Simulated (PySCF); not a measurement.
Species: C₄H₇O₂S (doublet state).
Atom-mapped SMILES: `[CH3:1][C:2](=[S:3])[O:4][CH2:5][CH:6][OH:7]` (hydrogens: H8, H9, H10 on C1; H11, H12 on C5; H13 on C6; H14 on O7)

Cartesian coordinates in Å at the GFN2-xTB level; atoms count from 1:
```
atom  x, y, z in Å
C1     2.3430    0.3814    0.8134
C2     1.1138   -0.3737    0.4185
S3     0.9343   -1.9686    0.7110
O4     0.2207    0.3806   -0.1939
C5    -1.0593   -0.2144   -0.5956
C6    -2.0092   -0.3103    0.5174
O7    -2.6924    0.7753    0.9653
H8     3.1473    0.1457    0.1169
H9     2.1545    1.4519    0.7869
H10    2.6627    0.0772    1.8068
H11   -1.4079    0.4654   -1.3790
H12   -0.8428   -1.2062   -1.0044
H13   -1.9744   -1.1154    1.2273
H14   -2.5910    1.5106    0.3473
```

The hyperfine couplings belong to this conformer and change with its torsions.

Computed with UKS B3LYP, pcH-1 on C H O S, non-relativistic, mean-field spin-orbit, GIAO (PySCF 2.14.0). One conformer (not necessarily the lowest) at the GFN2-xTB geometry, without solvent, vibrations or thermal averaging. GFN2-xTB frequencies show an imaginary mode (42i cm⁻¹), so this geometry is no minimum at that level. A GFN2-xTB geometry isn't a minimum of the functional, and hyperfine couplings can be far from their values at a DFT geometry. The SCF solution wasn't tested for stability.

Problem. The isotropic 13C couplings are +108.0, +11.8, +7.4, -1.3 MHz. Assign them to C1; C2; C5; C6.

Solution. 
```csv
site,a_iso (MHz),ρ(0) (bohr⁻³),position,distance from C6 (Å),spin population,largest |T| (MHz)
C1,+7.4,+0.0066,4 bonds from C6,4.42,0.00,1.1
C2,-1.3,-0.0011,3 bonds from C6,3.13,0.00,1.6
C5,+11.8,+0.0105,1 bond from C6,1.47,-0.01,2.2
C6,+108.0,+0.0961,largest spin population,0.00,+0.84,144.4
```

Problem. Match the computed a_iso(17O) values -56.2, -23.1 MHz with the sites O4; O7.

Solution. 
| site | a_iso (MHz) | ρ(0) (bohr⁻³) | position | distance from C6 (Å) | spin population | largest \|T\| (MHz) |
| --- | --- | --- | --- | --- | --- | --- |
| O4 | -56.2 | +0.0928 | 2 bonds from C6 | 2.44 | +0.05 | 21.3 |
| O7 | -23.1 | +0.0382 | 1 bond from C6 | 1.36 | +0.15 | 73.5 |

Problem. The isotropic 1H couplings, averaged over equivalent nuclei, are -50.8, +15.6, -13.8, +0.9 MHz. Assign them to H8/H9/H10; H11/H12; H13; H14.

Solution. 
```
     site  a_iso (MHz)  ρ(0) (bohr⁻³)                                            position  distance from C6 (Å)  bound to  spin population there  largest |T| (MHz)
H8/H9/H10         +0.9        +0.0002                                     5 bonds from C6                  4.86        C1                   0.00                1.7
  H11/H12        +15.6        +0.0035                                  β, 2 bonds from C6                  2.13        C5                  -0.01                9.7
      H13        -50.8        -0.0114                                   α, 1 bond from C6                  1.07        C6                  +0.84               35.5
      H14        -13.8        -0.0031  β, 2 bonds from C6, on O7 of spin population +0.15                  1.92        O7                  +0.15               24.1
```

ρ(0) is the spin density at the nucleus and T the dipolar tensor; a_iso includes a spin–orbit part; entries for several nuclei are means. The Mulliken spin populations are largest on C6 (+0.84) and O7 (+0.15). The angles at C6 add up to 357.0°, so it is nearly planar; its axial dipolar tensor and the negative coupling of its proton fit spin in a p orbital normal to that plane.

Examples of negative spin density at the nucleus (bohr⁻³): H13 (-0.0114), H14 (-0.0031) and C2 (-0.0011).

Class means assume fast exchange of nuclei equivalent by connectivity; if that motion is slow, each nucleus keeps its own coupling.

On one thread of an Arm Neoverse V1, no GPU, shared host with 32 logical CPUs at a one-minute load of 28, this took 80 s of wall time (grids of density and orbitals included) and 0.91 GiB of memory at its peak.
